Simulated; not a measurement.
Values are calculated unless marked as measured or tabulated.
B3+, configuration [He]. Code: a radial shooting solver on a logarithmic mesh with Libxc functionals. Model: scalar-relativistic Kohn-Sham, LDA (Slater exchange, Perdew-Wang correlation), spin-polarised, spherical densities, point nucleus.

Radial electron density D(r) = 4 pi r^2 rho(r):

r (bohr)  D(r) (e/bohr)
0.02186          0.3323
0.02545          0.4344
0.02963          0.5647
0.03449          0.7290
0.04047          0.9459
0.04712           1.200
0.05485           1.506
0.06437           1.888
0.07494           2.305
0.08724           2.768
0.1024            3.287
0.1192            3.783
0.1387            4.241
0.1615            4.616
0.1895            4.863
0.2207            4.907
0.2569            4.731
0.3015            4.302
0.3509            3.693
0.4086            2.957
0.4794            2.144
0.5582            1.434
0.6498           0.8602
0.7564           0.4546
0.8877           0.1982
1.033           0.07551
1.203           0.02357

D(r) has 1 maximum, at r = 0.212 bohr.

Cost: the calculation behind this took 0.04 s on one thread (processor not recorded).
